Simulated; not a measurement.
Saddle point of CH$_{8}$N$_{2}$Si, singlet (CH₆N₂Si ([CH3][Si]([NH])[NH2]) + H₂ → CH₆N₂Si ([CH2][Si]([NH2])[NH2]) + H₂; bonds formed: H2–H4, N6–H12; bonds broken: H2–H12, C3–H4), PBE0-D4/def2-TZVP structure:

| atom | x (Å) | y (Å) | z (Å) |
| --- | --- | --- | --- |
| Si1 | -0.1865 | 0.5321 | 0.0985 |
| H2 | 0.0024 | -2.2683 | -0.7240 |
| C3 | 1.1447 | -0.0758 | -0.9051 |
| H4 | 0.7279 | -1.3098 | -0.7992 |
| N5 | -0.0559 | 1.5741 | 1.4118 |
| N6 | -1.4386 | -0.5089 | -0.0818 |
| H7 | 2.1718 | 0.1092 | -0.5955 |
| H8 | 1.0086 | 0.0942 | -1.9726 |
| H9 | -0.7327 | 1.6285 | 2.1553 |
| H10 | 0.6725 | 2.2659 | 1.4794 |
| H11 | -2.3475 | -0.5540 | 0.3439 |
| H12 | -0.9667 | -1.4874 | -0.4106 |

Energies are electronic, without zero-point energy. Barriers and step energies count from the start structure reached by relaxing down the imaginary mode; all methods use the PBE0-D4 structures, on which another method's saddle can fall below an end. Computed with an electronic-structure code (basis: def2-TZVPP, with def2-QZVPP for the basis limit); correlated methods freeze the cores. B3LYP uses VWN-RPA correlation. Extrapolation: Hartree–Fock as exp(−7.88 √X), correlation as X^−2.97.

```csv
method,barrier (kcal/mol),step energy (kcal/mol)
SPW92,24.21,6.53
PBE-D4,35.19,8.11
BLYP-D4,39.61,8.57
r2SCAN-D4,?,7.46
B97M-V,39.17,7.20
PBE0-D4,39.07,6.70
B3LYP-D4,42.35,7.31
r2SCAN0-D4,41.31,6.35
BHLYP-D4,?,5.92
CAM-B3LYP-D4,44.09,6.76
wB97X-V,46.61,7.14
wB97M-V,45.73,6.82
B2PLYP,46.20,8.04
PBE-QIDH,44.55,6.97
RPA on PBE,48.75,8.46
HF,60.07,4.78
MP2,?,8.32
CCSD,50.17,6.88
CCSD(T),47.96,7.56
```

Task: Fill in the withheld barriers. (Judge from chemistry; the value comes from the calculation.)

Result: The calculation gives: MP2 48.32; BHLYP-D4 47.26; r2SCAN-D4 38.52 kcal/mol. Each is the energy of the saddle less that of the start structure, by the same method.

For comparison, the barrier by CCSD(T) at an estimated basis limit (MP2 extrapolated from triple and quadruple zeta, plus CCSD(T) − MP2 in triple zeta) is 47.62 kcal/mol.

T1 diagnostic: at most 0.019.

Labels in which every atom is bracketed show which atoms are joined, not bond orders.

For scale, one of the runs: CCSD(T)/def2-TZVPP, 247 basis functions, launched by `dft run in.yaml --threads 4 --pin off --events-out ev --progress --plain --max-ram 9574MiB`. Time: 120 s of wall clock on 4 CPU threads of an Arm Neoverse V1; the host was shared. Peak host memory: 5.1 GiB.
